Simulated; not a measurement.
Question: These are the eigenvalues of the occupied orbitals of an atom or ion with whole-number occupations (eV). Method: scalar-relativistic Kohn-Sham, r2SCAN, spin-unpolarised, spherical densities, finite nucleus; meta-GGA in the generalised Kohn-Sham scheme; Fermi nuclear charge, rms radius of each element as measured or else 0.836 A^(1/3) + 0.57 fm; computed with a radial shooting solver on a logarithmic mesh with Libxc functionals.

orbital  eigenvalue
1s        -110038.6
2s        -20442.81
2p        -17115.76
3s        -5139.191
3p        -4206.653
3d        -3365.841
4s        -1301.763
4p        -995.6962
4d        -675.8826
4f        -334.0277
5s        -288.9469
5p        -195.9559
5d         -94.5266
6s         -50.1998
6p         -27.9811
7s          -8.7511
6d          -7.5250
5f          -6.6453

Which element is it, and in what charge state? The configuration may be excited.

Answer: Z = 90, thorium, charge +1: Th+ in [Rn] 5f1 6d1 7s1. The list shows which subshells hold electrons but not how many an open one holds; the 1s level, -4043.8 hartree, gives Z - s = 89.9 by -(Z - s)^2/2, which with screening and relativity narrows Z to a few neighbours, and the depths of the outer levels then fix element, charge and occupations together.

The run behind this took 0.22 s of wall time on one thread (processor not recorded).
